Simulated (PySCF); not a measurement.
Two species compared at the same levels of theory.

First species: C6H9FO2.
Atom-mapped SMILES: `[CH2:1]=[C:2]([O:3][C@H:4]([CH3:5])[F:6])[C:7]([CH3:8])=[O:9]` (hydrogens: H10, H11 on C1; H12 on C4; H13, H14, H15 on C5; H16, H17, H18 on C8)

Second species: C6H9FO2.
Cartesian coordinates in Å at the PBE0-D3(BJ)/def2-SVP level; atoms count from 1:
```xyz
18
C6H9FO2 angstrom
C      2.3328   -0.9012   -0.6892
O      1.3781   -0.0589   -0.1034
C      0.2808    0.2683   -0.9226
C     -0.2362    1.6270   -0.5574
C     -1.3360    1.7855    0.1927
O     -2.0799    0.7921    0.7098
C     -1.4935   -0.4909    0.6312
C     -0.8681   -0.7190   -0.7305
F     -0.4263   -2.0196   -0.7857
H      3.1367   -1.0427    0.0468
H      2.7723   -0.4456   -1.5983
H      1.9200   -1.8875   -0.9573
H      0.5950    0.2611   -1.9849
H      0.3054    2.5115   -0.8954
H     -1.7451    2.7665    0.4481
H     -0.6962   -0.5898    1.3901
H     -2.2841   -1.2251    0.8321
H     -1.6212   -0.5700   -1.5245
```

Levels: wB97X-D/def2-SVPD for HOMO energy, LUMO energy, HOMO–LUMO gap and static isotropic polarisability; TDDFT wB97X-D/def2-SVPD for lowest singlet excitation; TDA wB97X-D/def2-SVPD for lowest triplet excitation (Tamm–Dancoff); ΔSCF wB97X-D/def2-SVPD for vertical ionisation energy. Geometries: PBE0-D3(BJ)/def2-SVP. All species are isolated and taken at one optimised geometry, non-relativistic unless stated. Electronic properties by PySCF.

Dipoles, sizes and rotational constants follow the conformer. The torsions of the flexible species, by atom-mapped SMILES:
- `[CH2:1]=[C:2]([O:3][C@H:4]([CH3:5])[F:6])[C:7]([CH3:8])=[O:9]`: C1–C2–O3–C4 -15°, C2–O3–C4–C5 -169°, C1–C2–C7–C8 -179°

The conformers of `CO[C@@H]1C=COC[C@@H]1F` aren't listed.

```csv
property,column X,column Y
HOMO energy,-8.76 eV,-9.29 eV
LUMO energy,2.06 eV,0.17 eV
HOMO–LUMO gap,10.82 eV,9.46 eV
lowest singlet excitation,6.67 eV,4.00 eV
lowest triplet excitation (Tamm–Dancoff),4.34 eV,3.40 eV
static isotropic polarisability,78.1 au,81.2 au
vertical ionisation energy,8.98 eV,9.48 eV
```

Q: Which column belongs to which species?

A: Column X is the second species and column Y the first. The first has 18 atoms and 70 electrons, the second 18 and 70.

Q: How does each property change from the first species to the second?

A: HOMO energy +0.53 eV; LUMO energy +1.89 eV; HOMO–LUMO gap +1.36 eV; lowest singlet excitation +2.67 eV; lowest triplet excitation (Tamm–Dancoff) +0.94 eV; static isotropic polarisability -3.1 au; vertical ionisation energy -0.50 eV.

On the first: In wavenumbers S1 is 32300 cm⁻¹ (1 eV = 8065.54 cm⁻¹). The ΔSCF ionisation energy exceeds −ε(HOMO) by 0.19 eV with wB97X-D.

On the second: The vertical singlet–triplet gap S1 − T1 is 2.33 eV (TDDFT singlet less Tamm–Dancoff triplet; S1: HOMO→LUMO, weight 0.81; T1: HOMO→LUMO, weight 0.84). The principal polarisabilities are 64.6, 77.7 and 91.9 au; their mean is the isotropic value.

Two timed runs behind this (TDDFT wB97X-D/def2-SVPD; inputs of 18 atoms) needed 15 min of wall time each, on one thread of Intel Xeon at 2.5 GHz. The hosts were shared with other jobs, which can slow a run.
